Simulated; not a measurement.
# Molecular dynamics of H₆NOPSi

Input:

```yaml
crystal:
  periodic: [false, false, false]
  atoms:
    - { symbol: O, position_ang: [-1.159751, 0.574643, -1.633528] }
    - { symbol: Si, position_ang: [0.303512, 0.082257, -1.027946] }
    - { symbol: "N", position_ang: [0.273186, -0.971877, 0.33996] }
    - { symbol: P, position_ang: [0.128153, -0.523491, 1.996425] }
    - { symbol: H, position_ang: [-1.651717, 1.21922, -1.089635] }
    - { symbol: H, position_ang: [1.101707, 1.266697, -0.555342] }
    - { symbol: H, position_ang: [0.91965, -0.667466, -2.164713] }
    - { symbol: H, position_ang: [0.192369, -1.980388, 0.187641] }
    - { symbol: H, position_ang: [-1.038415, 0.336872, 1.975338] }
    - { symbol: H, position_ang: [1.014506, 0.612431, 1.974801] }
basis:
  gaussian: { orbitals: "6-31G*" }
hamiltonian:
  xc: lda
md:
  timestep: 0.5
  n_steps: 150
  ensemble: nvt_langevin
  temperature: 500.0
  initial_velocities: maxwell_boltzmann
  seed: 559811
  friction: 0.01
scf:
  lower_state_search: "off"
```

Run as:

```bash
$ dft run input.yaml --threads 1 --pin off --max-ram 2048MiB --backend cpu --events-out ev --progress --plain --runs-dir out
```

It starts from a relaxed structure.

Output, in part (one step line in 3, the closing report, with atoms numbered from 0):

```
md step     0: t =     0.00 fs  T =   450.0 K  F+E_penalty+E_count = -20707.45470929 eV  E_kin = 0.581670 eV  (18 SCF iters)
md step     3: t =     1.50 fs  T =   399.4 K  F+E_penalty+E_count = -20707.34776945 eV  E_kin = 0.516278 eV  (21 SCF iters)
md step     6: t =     3.00 fs  T =   329.0 K  F+E_penalty+E_count = -20707.23907055 eV  E_kin = 0.425276 eV  (21 SCF iters)
md step     9: t =     4.50 fs  T =   332.5 K  F+E_penalty+E_count = -20707.21635785 eV  E_kin = 0.429811 eV  (21 SCF iters)
md step    12: t =     6.00 fs  T =   282.0 K  F+E_penalty+E_count = -20707.17397680 eV  E_kin = 0.364476 eV  (21 SCF iters)
md step    15: t =     7.50 fs  T =   261.2 K  F+E_penalty+E_count = -20707.15115897 eV  E_kin = 0.337603 eV  (22 SCF iters)
md step    18: t =     9.00 fs  T =   248.7 K  F+E_penalty+E_count = -20707.14799570 eV  E_kin = 0.321510 eV  (22 SCF iters)
md step    21: t =    10.50 fs  T =   223.6 K  F+E_penalty+E_count = -20707.11419073 eV  E_kin = 0.289034 eV  (21 SCF iters)
md step    24: t =    12.00 fs  T =   294.7 K  F+E_penalty+E_count = -20707.10607348 eV  E_kin = 0.380938 eV  (21 SCF iters)
md step    27: t =    13.50 fs  T =   383.3 K  F+E_penalty+E_count = -20707.22157639 eV  E_kin = 0.495404 eV  (21 SCF iters)
md step    30: t =    15.00 fs  T =   440.5 K  F+E_penalty+E_count = -20707.27881216 eV  E_kin = 0.569352 eV  (22 SCF iters)
md step    33: t =    16.50 fs  T =   350.6 K  F+E_penalty+E_count = -20707.16998736 eV  E_kin = 0.453214 eV  (22 SCF iters)
md step    36: t =    18.00 fs  T =   287.8 K  F+E_penalty+E_count = -20707.08601119 eV  E_kin = 0.372032 eV  (22 SCF iters)
md step    39: t =    19.50 fs  T =   235.2 K  F+E_penalty+E_count = -20707.07028239 eV  E_kin = 0.303997 eV  (22 SCF iters)
md step    42: t =    21.00 fs  T =   221.5 K  F+E_penalty+E_count = -20707.03491008 eV  E_kin = 0.286253 eV  (21 SCF iters)
md step    45: t =    22.50 fs  T =   291.6 K  F+E_penalty+E_count = -20707.11188922 eV  E_kin = 0.376866 eV  (21 SCF iters)
md step    48: t =    24.00 fs  T =   374.8 K  F+E_penalty+E_count = -20707.20480778 eV  E_kin = 0.484466 eV  (22 SCF iters)
md step    51: t =    25.50 fs  T =   247.5 K  F+E_penalty+E_count = -20707.09221732 eV  E_kin = 0.319943 eV  (21 SCF iters)
md step    54: t =    27.00 fs  T =   196.0 K  F+E_penalty+E_count = -20707.03751306 eV  E_kin = 0.253304 eV  (22 SCF iters)
md step    57: t =    28.50 fs  T =   309.4 K  F+E_penalty+E_count = -20707.16021952 eV  E_kin = 0.399890 eV  (22 SCF iters)
md step    60: t =    30.00 fs  T =   365.9 K  F+E_penalty+E_count = -20707.19136712 eV  E_kin = 0.472932 eV  (21 SCF iters)
md step    63: t =    31.50 fs  T =   376.9 K  F+E_penalty+E_count = -20707.15662266 eV  E_kin = 0.487202 eV  (21 SCF iters)
md step    66: t =    33.00 fs  T =   388.4 K  F+E_penalty+E_count = -20707.15616436 eV  E_kin = 0.502020 eV  (21 SCF iters)
md step    69: t =    34.50 fs  T =   257.5 K  F+E_penalty+E_count = -20706.94569037 eV  E_kin = 0.332872 eV  (21 SCF iters)
md step    72: t =    36.00 fs  T =   248.5 K  F+E_penalty+E_count = -20706.89138095 eV  E_kin = 0.321213 eV  (21 SCF iters)
md step    75: t =    37.50 fs  T =   396.4 K  F+E_penalty+E_count = -20707.11168615 eV  E_kin = 0.512358 eV  (21 SCF iters)
md step    78: t =    39.00 fs  T =   450.3 K  F+E_penalty+E_count = -20707.22920313 eV  E_kin = 0.582001 eV  (21 SCF iters)
md step    81: t =    40.50 fs  T =   358.1 K  F+E_penalty+E_count = -20707.06964539 eV  E_kin = 0.462844 eV  (21 SCF iters)
md step    84: t =    42.00 fs  T =   312.5 K  F+E_penalty+E_count = -20707.01117924 eV  E_kin = 0.403945 eV  (21 SCF iters)
md step    87: t =    43.50 fs  T =   352.4 K  F+E_penalty+E_count = -20707.05420934 eV  E_kin = 0.455481 eV  (21 SCF iters)
md step    90: t =    45.00 fs  T =   306.2 K  F+E_penalty+E_count = -20707.04569773 eV  E_kin = 0.395768 eV  (21 SCF iters)
md step    93: t =    46.50 fs  T =   379.6 K  F+E_penalty+E_count = -20707.10160344 eV  E_kin = 0.490680 eV  (21 SCF iters)
md step    96: t =    48.00 fs  T =   413.4 K  F+E_penalty+E_count = -20707.12716884 eV  E_kin = 0.534375 eV  (21 SCF iters)
md step    99: t =    49.50 fs  T =   291.5 K  F+E_penalty+E_count = -20706.92739425 eV  E_kin = 0.376794 eV  (20 SCF iters)
md step   102: t =    51.00 fs  T =   245.1 K  F+E_penalty+E_count = -20706.84160801 eV  E_kin = 0.316843 eV  (21 SCF iters)
md step   105: t =    52.50 fs  T =   379.2 K  F+E_penalty+E_count = -20707.02149547 eV  E_kin = 0.490149 eV  (21 SCF iters)
md step   108: t =    54.00 fs  T =   406.9 K  F+E_penalty+E_count = -20707.02549270 eV  E_kin = 0.526001 eV  (21 SCF iters)
md step   111: t =    55.50 fs  T =   456.1 K  F+E_penalty+E_count = -20707.01036706 eV  E_kin = 0.589605 eV  (21 SCF iters)
md step   114: t =    57.00 fs  T =   449.7 K  F+E_penalty+E_count = -20707.00297307 eV  E_kin = 0.581249 eV  (21 SCF iters)
md step   117: t =    58.50 fs  T =   379.4 K  F+E_penalty+E_count = -20706.88525262 eV  E_kin = 0.490406 eV  (21 SCF iters)
md step   120: t =    60.00 fs  T =   250.4 K  F+E_penalty+E_count = -20706.79663981 eV  E_kin = 0.323697 eV  (21 SCF iters)
md step   123: t =    61.50 fs  T =   493.3 K  F+E_penalty+E_count = -20707.09176964 eV  E_kin = 0.637666 eV  (21 SCF iters)
md step   126: t =    63.00 fs  T =   498.5 K  F+E_penalty+E_count = -20707.07722481 eV  E_kin = 0.644419 eV  (21 SCF iters)
md step   129: t =    64.50 fs  T =   248.3 K  F+E_penalty+E_count = -20706.79812998 eV  E_kin = 0.320952 eV  (21 SCF iters)
md step   132: t =    66.00 fs  T =   234.8 K  F+E_penalty+E_count = -20706.73695418 eV  E_kin = 0.303528 eV  (21 SCF iters)
md step   135: t =    67.50 fs  T =   349.8 K  F+E_penalty+E_count = -20706.88874674 eV  E_kin = 0.452099 eV  (21 SCF iters)
md step   138: t =    69.00 fs  T =   353.5 K  F+E_penalty+E_count = -20706.88296024 eV  E_kin = 0.456895 eV  (21 SCF iters)
md step   141: t =    70.50 fs  T =   427.8 K  F+E_penalty+E_count = -20706.97489444 eV  E_kin = 0.552985 eV  (21 SCF iters)
md step   144: t =    72.00 fs  T =   511.4 K  F+E_penalty+E_count = -20707.03651427 eV  E_kin = 0.661054 eV  (21 SCF iters)
md step   147: t =    73.50 fs  T =   373.6 K  F+E_penalty+E_count = -20706.81569596 eV  E_kin = 0.482972 eV  (21 SCF iters)
md step   150: t =    75.00 fs  T =   334.5 K  F+E_penalty+E_count = -20706.76652799 eV  E_kin = 0.432355 eV  (21 SCF iters)
Total energy: -20706.76656238 eV, -760.9596356168 hartree
Atom 0 at    -1.096172     0.504270    -1.546873 Å, force     0.678372    -1.362305     0.361354 eV/Å
Atom 1 at     0.386008    -0.111688    -0.967657 Å, force    -1.631900     4.043241     0.357327 eV/Å
Atom 2 at     0.353003    -0.957364     0.485115 Å, force     1.138714    -3.373031     0.190934 eV/Å
Atom 3 at    -0.023888    -0.432668     2.069402 Å, force    -0.935494     1.561460    -0.122045 eV/Å
Atom 4 at    -1.065512     1.462650    -1.689841 Å, force     0.124241     0.267982     0.065275 eV/Å
Atom 5 at     1.090729     1.284614    -0.798100 Å, force     0.079393    -0.953863    -0.022758 eV/Å
Atom 6 at     0.999985    -1.031984    -1.807678 Å, force     0.991990    -1.453167    -1.714237 eV/Å
Atom 7 at     0.792030    -1.987240     0.400489 Å, force    -1.384094     2.715511     0.442339 eV/Å
Atom 8 at    -1.181192     0.553074     1.705610 Å, force     1.248928    -1.169961     0.367663 eV/Å
Atom 9 at     0.922937     0.693669     2.152396 Å, force    -0.310149    -0.275867     0.074149 eV/Å
Dipole moment:     0.248599     0.069945    -0.063430 e Å
```

The run went to its last step. The mean temperature of the second half is 26 % below the set value. A run of 0.075 ps of so small a system gives no equilibrium averages.

The same pairs are bonded in the first frame and the last. Pairs count as bonded within 1.25 times the sum of covalent radii (0.12 Å more for H–H).

Last frame:

```xyz
10
Properties=species:S:1:pos:R:3
O -1.096 0.504 -1.547
Si 0.386 -0.112 -0.968
N 0.353 -0.957 0.485
P -0.024 -0.433 2.069
H -1.065 1.463 -1.690
H 1.091 1.285 -0.798
H 1.000 -1.032 -1.808
H 0.792 -1.987 0.401
H -1.181 0.553 1.706
H 0.923 0.694 2.152
```

Run time: 73 s on 1 thread of AMD EPYC 9R45 (Zen 5), with other jobs on the host, peak memory 0.12 GiB.
